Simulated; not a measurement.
Calculated with an electronic-structure code (gas phase, PBE0-D4/def2-TZVP geometries, no zero-point term in ΔE). CCSD(T)/CBS adds triple-zeta CCSD(T) − MP2 to the extrapolated MP2 energy (def2 sets, frozen cores). This one scheme is used for every species. DFT in def2-TZVPP. B3LYP here is the variant with VWN-RPA as its local correlation; programs differ in this.

Reaction (formal exchange of groups at a B–C bond): `BC(=O)OC` + ethane → `BC` + `COC(C)=O`

`BC(=O)OC`:

Cartesian coordinates in Å:
```
B 0.181 -1.748 1.121
C 0.307 -0.426 0.306
O 1.454 -0.045 0.212
O -0.739 0.199 -0.218
C -0.446 1.401 -0.937
H 0.310 -2.788 0.556
H 0.091 -1.689 2.307
H 0.215 1.191 -1.778
H -1.405 1.774 -1.288
H 0.032 2.130 -0.282
```

`CC`:

```xyz
8

C    -0.095    0.746   -0.105
C     0.095   -0.746    0.105
H     0.802    1.305    0.172
H    -0.315    0.977   -1.150
H    -0.921    1.132    0.497
H    -0.802   -1.305   -0.172
H     0.315   -0.977    1.150
H     0.921   -1.132   -0.497
```

`BC`:

Cartesian coordinates in Å:
```
B -0.855 0.199 -0.057
C 0.650 -0.168 -0.034
H -1.211 1.326 -0.252
H -1.693 -0.624 0.185
H 1.297 0.486 -0.621
H 0.935 -0.004 1.021
H 0.876 -1.215 -0.242
```

`COC(C)=O`:

Z-matrix (Å, degrees):
```
C
O 1 1.423
H 1 1.088 2 105.9
H 1 1.091 2 110.7 3 119.7
H 1 1.091 2 110.7 3 -119.7
C 2 1.341 1 115.2 3 180.0
O 6 1.201 2 123.3 1 -0.0
C 6 1.498 2 111.1 1 180.0
H 8 1.087 6 109.5 2 179.6
H 8 1.092 6 109.9 2 -59.4
H 8 1.092 6 109.9 2 58.5
```

```tsv
level	ΔE (kcal/mol)	difference from CCSD(T)/CBS
revPBE-D4	-5.7	2.2
r2SCAN-D4	-7.7	0.2
PBE0-D4	-8.2	-0.3
B2PLYP	-7.2	0.7
revPBE	-5.6	2.3
BLYP	-5.2	2.7
B3LYP	-7.0	0.9
LC-ωPBE	-9.1	-1.2
RPA@PBE/def2-TZVPP	-6.8	1.1
CCSD/def2-SVP	-8.1	-0.2
HF/def2-TZVPP	-9.4	-1.5
SCS-MP2/def2-TZVPP	-7.9	0.0
CCSD(T)/def2-TZVPP	-7.8	0.1
MP2/def2-QZVPP	-8.4	-0.5
HF/CBS(def2)	-9.4	-1.5
CCSD/CBS(def2)	-8.4	-0.5
CCSD(T)/CBS	-7.9	0
```

(1) What do rigid-rotor, harmonic-oscillator terms from PBE0-D4/def2-TZVP frequencies (298.15 K, 1 bar) make of the CCSD(T)/CBS value? (Best estimate.)

Largest T1 diagnostic among the species: 0.018.

Results:

(1) The program gave: ΔZPE = -1.0 kcal/mol, ΔH = -8.8 kcal/mol, ΔS = 25 J/(mol·K), ΔG = -10.6 kcal/mol. Modes under 50 cm⁻¹ make the entropy rough.

Leaving LDA and LC-ωPBE aside and taking each functional with its dispersion term where it has one, the values, not all of them listed here, spread over 3.8 kcal/mol, from r2SCAN0-D4 to BLYP-D4. LDA lies −1.7 kcal/mol from PBE without D4. From r2SCAN to r2SCAN0 (25 % exact exchange), in def2-TZVPP and without D4, ΔE moves by −1.4 kcal/mol.

CCSD(T)/CBS has its own doubt, a few kJ/mol and more with outer-core shells, so smaller differences from it don't rank the levels.

Wall-clock times of runs on species here (7 to 11 atoms): revPBE-D4/def2-TZVPP single point (4 runs), 0.6 to 2.7 s each on 2 to 4 threads; PBE0-D4/def2-TZVPP single point (4 runs), 0.65 to 2.4 s each on 2 to 4 threads; r2SCAN0-D4/def2-TZVPP single point (4 runs), 0.95 to 4.4 s each on 2 to 4 threads; LC-wPBE/def2-TZVPP single point (2 runs), 1.5 to 4.3 s each on 2 threads; CCSD(T)/def2-TZVPP single point (4 runs), 6 s to 2.6 min each on 2 to 4 threads; CCSD(T)/def2-QZVPP single point (2 runs), 6.5 s to 4.8 min each on 2 threads, plus one NVIDIA H100 GPU for one of the runs. They ran on Arm Neoverse V1 or Intel Xeon Platinum 8488C (where recorded). Some hosts and some GPUs were shared, so the times are rough. The program was a development build.
